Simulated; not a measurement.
The numbers below are computed, except where a source is named.
Neutral platinum, configuration [Xe] 4f14 5d9 6s1. Level of theory: scalar-relativistic Kohn-Sham, PBEsol, spin-polarised, spherical densities, point nucleus; open shells are filled with parallel spins first (spin-orbit coupling, left out, can overturn this in heavy ions) (a radial shooting solver on a logarithmic mesh with Libxc functionals).

Radial electron density D(r) = 4 pi r^2 rho(r):

```
   r/bohr * D(r) (the largest magnitude, 143, reaches the edge; | marks zero)
 0.001187 |    *
 0.001609 |       *
  0.00218 |          *
 0.002955 |                *
 0.004037 |                      *
 0.005471 |                              *
 0.007415 |                                    *
  0.01005 |                                        *
  0.01373 |                                        *
  0.01861 |                                     *
  0.02522 |                                     *
  0.03418 |                                            *
  0.04669 |                                                      *
  0.06328 |                                                     *
  0.08576 |                                            *
   0.1162 |                                              *
   0.1588 |                                                  *
   0.2152 |                                  *
   0.2916 |                            *
   0.3953 |                                *
     0.54 |                     *
   0.7318 |          *
   0.9918 |      *
    1.344 |    *
    1.836 | *
    2.489 |*
    3.373 *
    4.571 *
    6.245 *
    8.464 *
```

D(r) has 4 maxima, at r = 0.0114, 0.0531, 0.147, 0.383 bohr, and minima at 0.0222, 0.0952, 0.271 bohr, inside which lie 1.89, 11.07, 29.98 electrons.

Timing: the calculation behind this took 0.32 s of wall time on one thread (processor not recorded).
